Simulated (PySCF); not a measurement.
Species: 2,3,4-trimethylpentane, C8H18.
SMILES with atom numbers: `[CH3:1][CH:2]([CH3:3])[CH:4]([CH3:5])[CH:6]([CH3:7])[CH3:8]` (hydrogens: H9, H10, H11 on C1; H12 on C2; H13, H14, H15 on C3; H16 on C4; H17, H18, H19 on C5; H20 on C6; H21, H22, H23 on C7; H24, H25, H26 on C8)

Method: PySCF, PBE0-D3(BJ)/def2-SVP geometry optimisation, gas phase; density fitting, grid level 2; the optimiser is geomeTRIC in internal coordinates, started from a GFN2-xTB structure.

Step 0: E = -8574.3755 eV
```
atom  x, y, z in Å  |  force x, y, z in eV/Å
C1     -2.4935    0.8156    0.1237    0.472  -0.378   0.278
C2     -1.3201   -0.1553    0.2760   -0.249   0.087  -0.763
C3     -1.6946   -1.4759   -0.3992    0.211   0.461   0.460
C4     -0.0214    0.4545   -0.2957    0.101  -0.192   0.660
C5      0.3266    1.7511    0.4397   -0.150  -0.470  -0.464
C6      1.1616   -0.5395   -0.3002    0.253   0.444   0.121
C7      1.5987   -0.9659    1.0994   -0.279   0.009  -0.645
C8      2.3644    0.0156   -1.0670   -0.541  -0.335   0.230
H9     -3.4160    0.3392    0.4494   -0.405  -0.127   0.115
H10    -2.3531    1.7093    0.7242   -0.006   0.441   0.199
H11    -2.6118    1.1097   -0.9175   -0.088   0.156  -0.455
H12    -1.1766   -0.3420    1.3455    0.078  -0.054   0.322
H13    -0.9936   -2.2683   -0.1530    0.285  -0.390   0.017
H14    -1.7224   -1.3567   -1.4805   -0.022   0.000  -0.492
H15    -2.6808   -1.7946   -0.0674   -0.387  -0.183   0.090
H16    -0.2180    0.7063   -1.3455   -0.084   0.031  -0.304
H17    -0.3866    2.5333    0.1956   -0.259   0.361  -0.019
H18     1.3106    2.1075    0.1508    0.426   0.229  -0.066
H19     0.3139    1.6006    1.5164    0.023   0.000   0.483
H20     0.8339   -1.4316   -0.8420   -0.113  -0.226  -0.124
H21     1.9555   -0.1124    1.6696    0.171   0.345   0.310
H22     0.7808   -1.4301    1.6439   -0.309  -0.212   0.328
H23     2.4098   -1.6881    1.0287    0.334  -0.289   0.054
H24     2.8745    0.7916   -0.5018    0.245   0.371   0.198
H25     3.0815   -0.7808   -1.2553    0.352  -0.274  -0.099
H26     2.0557    0.4298   -2.0244   -0.059   0.193  -0.435
```

**Question.** Estimate the geometry and energy of step 1. (The exact step hangs on the optimiser's Hessian estimate; all steps are aligned on step 0, rigid shifts and turns removed.)

**Answer.** E = -8574.4499 eV, largest force 0.148 eV/Å
```
atom  x, y, z in Å  |  force x, y, z in eV/Å
C1     -2.4999    0.8181    0.1243   -0.064   0.047  -0.028
C2     -1.3281   -0.1491    0.2632    0.080  -0.004   0.124
C3     -1.6832   -1.4780   -0.3943   -0.031  -0.063  -0.049
C4     -0.0173    0.4604   -0.2802   -0.040   0.008  -0.123
C5      0.3295    1.7640    0.4346    0.012   0.060   0.051
C6      1.1671   -0.5311   -0.2951   -0.061  -0.089  -0.029
C7      1.5875   -0.9934    1.0950    0.047   0.014   0.070
C8      2.3643    0.0139   -1.0662    0.063   0.044  -0.040
H9     -3.4344    0.3509    0.4737    0.019   0.016  -0.007
H10    -2.3601    1.7415    0.7052    0.008  -0.021  -0.016
H11    -2.6479    1.1050   -0.9322   -0.001  -0.011   0.038
H12    -1.1820   -0.3358    1.3464   -0.018   0.004  -0.063
H13    -0.9598   -2.2754   -0.1673   -0.008   0.028  -0.007
H14    -1.7345   -1.3737   -1.4928    0.000  -0.006   0.040
H15    -2.6699   -1.8278   -0.0507    0.026   0.003  -0.010
H16    -0.2137    0.7072   -1.3448    0.022  -0.014   0.056
H17    -0.4035    2.5544    0.2181    0.012  -0.021   0.012
H18     1.3128    2.1497    0.1260   -0.031  -0.011   0.004
H19     0.3528    1.6283    1.5293    0.007   0.010  -0.035
H20     0.8250   -1.4218   -0.8513    0.007   0.050   0.022
H21     1.9552   -0.1476    1.7004   -0.011  -0.047  -0.004
H22     0.7618   -1.4665    1.6494    0.008   0.012  -0.024
H23     2.4067   -1.7278    1.0320   -0.023   0.013   0.001
H24     2.8729    0.8271   -0.5221   -0.019  -0.021  -0.024
H25     3.1129   -0.7768   -1.2357   -0.015   0.017   0.014
H26     2.0645    0.4071   -2.0517    0.010  -0.017   0.027
```

The energy changes by -0.0744 eV. The first-order estimate −F·Δx gives -0.1569 eV and the mean of the old and new forces, exact on a quadratic surface, -0.0740 eV. The step makes an angle of 69° with the force vector and moves no atom by more than 0.049 Å.

What follows is the cost of the whole optimisation. Time: 2.4 min wall; peak memory 0.91 GiB. Hardware: one thread of an Arm Neoverse V2, shared host with 96 logical CPUs at a one-minute load of 59.
